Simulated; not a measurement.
Consider the formal exchange of groups at a B–C bond: `C=C(F)BO` + `ClCCl` → `OBCCl` + `C=C(F)Cl`.

Computed with an electronic-structure code on PBE0-D4/def2-TZVP structures; ΔE is electronic, products minus reactants. CBS: MP2 limit from def2 TZ/QZ plus the TZ coupled-cluster correction, frozen cores. This one scheme is used for every species. DFT in def2-TZVPP. B3LYP here is the variant with VWN-RPA as its local correlation; programs differ in this. HSE06 is defined as in plane-wave codes. Each species was taken in one conformer, which may not be the lowest.

```csv
level,ΔE (kcal/mol),difference from CCSD(T)/CBS
LDA (SPW92),-3.5,-3.9
PBE-D4,-1.3,-1.7
revPBE-D4,-1.0,-1.4
BLYP-D4,0.3,-0.1
B97M-V,-1.6,-2.0
PBE0-D4,-1.3,-1.7
B3LYP-D4,0.2,-0.2
r2SCANh-D4,-1.4,-1.8
r2SCAN0-D4,-1.3,-1.7
HSE06-D4,-1.3,-1.7
BHLYP-D4,0.5,0.1
ωB97X-V,-0.5,-0.9
ωB97M-V,-0.7,-1.1
B2PLYP,0.3,-0.1
PBE,-1.2,-1.6
revPBE,-0.5,-0.9
BLYP,0.7,0.3
r2SCAN,-1.5,-1.9
PBE0,-1.2,-1.6
B3LYP,0.5,0.1
r2SCANh,-1.4,-1.8
r2SCAN0,-1.3,-1.7
HSE06,-1.1,-1.5
BHLYP,0.7,0.3
LC-ωPBE,-1.6,-2.0
RPA@PBE/def2-TZVPP,0.9,0.5
HF/def2-SVP,0.7,0.3
MP2/def2-SVP,-2.2,-2.6
CCSD/def2-SVP,-1.4,-1.8
CCSD(T)/def2-SVP,-1.5,-1.9
MP2/def2-TZVPP,-0.7,-1.1
SCS-MP2/def2-TZVPP,0.3,-0.1
CCSD/def2-TZVPP,0.2,-0.2
CCSD(T)/def2-TZVPP,-0.1,-0.5
HF/def2-QZVPP,2.3,1.9
MP2/def2-QZVPP,-0.4,-0.8
SCS-MP2/def2-QZVPP,0.6,0.2
HF/CBS(def2),2.3,1.9
MP2/CBS(def2),-0.2,-0.6
CCSD/CBS(def2),0.7,0.3
CCSD(T)/CBS,0.4,0
```

**Question.** What do rigid-rotor, harmonic-oscillator terms from PBE0-D4/def2-TZVP frequencies (298.15 K, 1 bar) make of the CCSD(T)/CBS value? (Best estimate.)

**Answer.** The calculation gave: ΔZPE = -0.5 kcal/mol, ΔH = -0.2 kcal/mol, ΔS = 3 J/(mol·K), ΔG = -0.4 kcal/mol.

Largest T1 diagnostic among the species: 0.014.

In def2-TZVPP, CCSD(T) changes the Hartree–Fock value by −2.3 kcal/mol (the triples alone add −0.3 kcal/mol) and MP2 changes it by −2.9 kcal/mol. Leaving LDA and LC-ωPBE aside and taking each functional with its dispersion term where it has one, the values spread over 2.1 kcal/mol, from B97M-V to BHLYP-D4. LDA lies −2.3 kcal/mol from PBE without D4.

CCSD(T)/CBS has its own doubt, a few kJ/mol and more with outer-core shells, so smaller differences from it don't rank the levels.

Wall times of runs on species here (5 to 9 atoms): BLYP-D4/def2-TZVPP single point (4 runs), 1.2 to 2.4 s each; PBE-D4/def2-TZVPP single point (4 runs), 1.3 to 2.6 s each; B3LYP-D4/def2-TZVPP single point (4 runs), 2 to 4.5 s each; wB97X-V/def2-TZVPP single point (4 runs), 3.7 to 9.5 s each; PBE0-D4/def2-TZVP relaxation (4 runs), 8.5 to 27 s each; PBE0-D4/def2-TZVP vibrational analysis (4 runs), 12 s to 2.2 min each. They ran on 2 to 4 threads of Arm Neoverse N1 or Arm Neoverse V2 (where recorded). Some hosts were shared, and the program was a development build.
